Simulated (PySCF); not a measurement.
Po⁺: ionisation energy

Po⁺ [Xe] 4f14 5d10 6s2 6p3 (4S) → Po²⁺ [Xe] 4f14 5d10 6s2 6p2 (3P), as a difference of total energies. Calculation: PySCF 2.14, in aug-cc-pVDZ-PP with ECP60MDF; scalar relativity through the core potential. Correlated levels: valence: 5s2 5p6 5d10 frozen. The calculations carry no spin-orbit coupling.

| method | ionisation energy (eV) |
| --- | --- |
| UHF | 17.470 |
| LDA | 18.049 |
| PBE | 17.844 |
| PBE0 | 17.941 |
| r2SCAN | 18.069 |
| TPSSh | 17.849 |
| B97-3 | 17.688 |
| r2SCANh | 18.092 |
| MN15 | 17.999 |
| ROHF | 17.485 |
| MP2 (valence) | 17.719 |
| SCS-MP2 (valence) | 17.631 |

**Question.** How much does correlation contribute at MP2 (valence)?

**Answer.** 17.719 − (17.470) = 0.249 eV, measured against UHF.

Spin-orbit coupling is strong in these open shells (close to jj coupling). The scalar numbers leave it out and a first-order estimate fails, so it can dominate the gap to the real levels.

Errors of the correlated levels include the incompleteness of this basis and the frozen core.

For comparison: 19.3 ± 1.7 eV (semi-empirical (NIST evaluation); NIST Atomic Spectra Database, ionization energies).
